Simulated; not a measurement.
Values are calculated unless marked as measured or tabulated.
Polarisability of neutral protactinium, [Rn] 5f2 6d1 7s2, at imaginary frequency. Level of theory: scalar-relativistic Kohn-Sham, LDA (Slater exchange, VWN5 correlation), spin-unpolarised, spherical densities, finite nucleus; Fermi nuclear charge, rms radius 5.6995 fm (a radial shooting solver on a logarithmic mesh with Libxc functionals). Response by self-consistent Sternheimer equations with the Hartree and adiabatic LDA kernel, the relativistic mass of each level held fixed and spin-orbit coupling left out.

| w (hartree) | alpha1(iw) (bohr^3) |
|---|---|
| 0.00266 | 156.5 |
| 0.0143 | 153.8 |
| 0.0360 | 142.1 |
| 0.0697 | 119.1 |
| 0.118 | 88.66 |
| 0.186 | 59.48 |
| 0.280 | 37.81 |
| 0.413 | 23.80 |
| 0.605 | 15.06 |
| 0.892 | 9.400 |
| 1.35 | 5.568 |
| 2.12 | 3.007 |
| 3.59 | 1.414 |
| 6.94 | 0.5148 |
| 17.5 | 0.1147 |

Static values: alpha1 = 156.9 bohr^3 (23.25 angstrom^3; uncoupled 1937). C6 = 2654, triple-dipole C9 = 285400 atomic units. One-pole (London) frequency 4 C6 / (3 alpha1^2) = 0.144 hartree, against 0.092 for minus the highest occupied eigenvalue. Recommended static value: 154 bohr^3 (Schwerdtfeger and Nagle, 2023 table).

Beside tabulated values, note that spin-unpolarised runs miss the spin-polarisation part of the exchange energy of open shells.

The calculation behind this needed 0.99 s (wall time) on one thread (processor not recorded).
